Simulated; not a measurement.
Results of a calculation; reference values are marked as such.
Sg XV, 92 electrons, occupied as [Hg] 5f6 6p4 6f2 (not the ground configuration). Code: a radial shooting solver on a logarithmic mesh with Libxc functionals. Model: scalar-relativistic Kohn-Sham, OLYP, spin-polarised, spherical densities, finite nucleus; open shells are filled with parallel spins first (spin-orbit coupling, left out, can overturn this in heavy ions); Fermi nuclear charge, rms radius 5.97 fm (estimated from 0.836 A^(1/3) + 0.57 fm).

Normalised radial functions P(r) = r R(r), r in bohr:

| r | 6s up |
|---|---|
| 0.0004736 | 0.0904 |
| 0.000547 | 0.0983 |
| 0.0006368 | 0.1072 |
| 0.0007354 | 0.1160 |
| 0.0008493 | 0.1252 |
| 0.0009887 | 0.1353 |
| 0.001142 | 0.1451 |
| 0.001319 | 0.1549 |
| 0.001535 | 0.1651 |
| 0.001773 | 0.1744 |
| 0.002048 | 0.1830 |
| 0.002384 | 0.1908 |
| 0.002753 | 0.1965 |
| 0.003179 | 0.1999 |
| 0.003701 | 0.2004 |
| 0.004274 | 0.1968 |
| 0.004936 | 0.1886 |
| 0.005747 | 0.1738 |
| 0.006637 | 0.1529 |
| 0.007665 | 0.1246 |
| 0.008923 | 0.0861 |
| 0.01031 | 0.0413 |
| 0.0119 | -0.0109 |
| 0.01385 | -0.0721 |
| 0.016 | -0.1329 |
| 0.01848 | -0.1917 |
| 0.02151 | -0.2448 |
| 0.02484 | -0.2787 |
| 0.02869 | -0.2879 |
| 0.0334 | -0.2622 |
| 0.03858 | -0.1988 |
| 0.04455 | -0.0972 |
| 0.05186 | 0.0426 |
| 0.0599 | 0.1871 |
| 0.06917 | 0.3151 |
| 0.08053 | 0.3944 |
| 0.093 | 0.3832 |
| 0.1074 | 0.2697 |
| 0.125 | 0.0492 |
| 0.1444 | -0.2083 |
| 0.1668 | -0.4359 |
| 0.1942 | -0.5477 |
| 0.2242 | -0.4649 |
| 0.259 | -0.1930 |
| 0.3015 | 0.2183 |
| 0.3482 | 0.5823 |
| 0.4021 | 0.7660 |
| 0.4681 | 0.6530 |
| 0.5406 | 0.2582 |
| 0.6243 | -0.2989 |
| 0.7268 | -0.8630 |
| 0.8394 | -1.2035 |
| 0.9694 | -1.2756 |
| 1.128 | -1.0940 |
| 1.303 | -0.7886 |
| 1.505 | -0.4765 |
| 1.752 | -0.2286 |
| 2.024 | -0.0922 |
| 2.337 | -0.0296 |
| 2.721 | -0.0068 |
| 3.142 | -0.0012 |
| 3.629 | -0.0002 |
| 4.224 | 0.0000 |
| 4.879 | 0.0000 |

6s up: eigenvalue -350.25 eV, 5 radial nodes at r = 0.0116, 0.0497, 0.129, 0.279, 0.579 bohr, <r> = 0.962 bohr, 90 % of the charge inside 1.33 bohr.

Time and hardware: the run behind this took 0.46 s of wall time on one thread (processor not recorded).
